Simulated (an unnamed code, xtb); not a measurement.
One start relaxed at several levels (xtb for GFN2-xTB, else the unnamed code in def2-TZVP; the unnamed code runs restricted): Cl2H2O2Si2 (intended: SMILES Cl[Si@H]1O[Si@H](Cl)O1), positions of O3 and Cl5 exchanged.

```xyz
8

Cl    -1.4659     1.1762    -2.2073
Si    -0.4387     1.0397    -0.3869
O      1.4659    -1.1762     2.2073
Si     0.4387    -1.0397     0.3869
Cl    -1.0629    -0.2318     0.5823
O      1.0629     0.2318    -0.5823
H     -0.3076     2.3027     0.3550
H      0.3076    -2.3027    -0.3550
```
Charge 0, spin multiplicity 1.

Bonds are judged by distance (1.2 times the sum of covalent radii, 1.32 for bridging hydrogen, 1.5 where pieces are held stiffly; atoms across a flat four-ring of two O, N, S or halogen bridges, and doubly bridged s-block atoms, are not joined).

```csv
level,first stationary point,lowering from it (kcal/mol),final structure,point group,Cl–Si bonds (Å),O–Si bonds (Å),Si–H bonds (Å),lowest mode (cm⁻¹),"rough cost (core-s, shared machine)"
GFN2-xTB,very flat minimum (lowest mode 14 cm⁻¹; its symmetry is not resolved),0.0,O=[SiH]O[SiH](Cl)Cl,C1,2.000 to 2.001,1.502 to 1.618,1.439 to 1.446,14,-
PBE,very flat minimum (lowest mode 12 cm⁻¹; its symmetry is not resolved),0.0,O=[SiH]O[SiH](Cl)Cl,C1,2.044 to 2.045,1.529 to 1.657,1.478 to 1.482,12,800
PBE0,very flat minimum (lowest mode 11 cm⁻¹; its symmetry is not resolved),0.0,O=[SiH]O[SiH](Cl)Cl,C1,(withheld),(withheld),(withheld),11,2000
```

Problem. Estimate the withheld PBE0 entries.

Solution. 
- PBE0, Cl–Si bonds (Å): 2.028 to 2.029
- PBE0, O–Si bonds (Å): 1.510 to 1.637
- PBE0, Si–H bonds (Å): 1.467 to 1.471

GFN2-xTB: The intended structure (SMILES Cl[Si@H]1O[Si@H](Cl)O1) lies 2.86 kcal/mol higher at this level.
PBE: Another start of this set ends 36.8 kcal/mol lower at this level (the intended structure, SMILES Cl[Si@H]1O[Si@H](Cl)O1; C2h).
PBE0: Another start of this set ends 41.6 kcal/mol lower at this level (the intended structure, SMILES Cl[Si@H]1O[Si@H](Cl)O1; C2h).
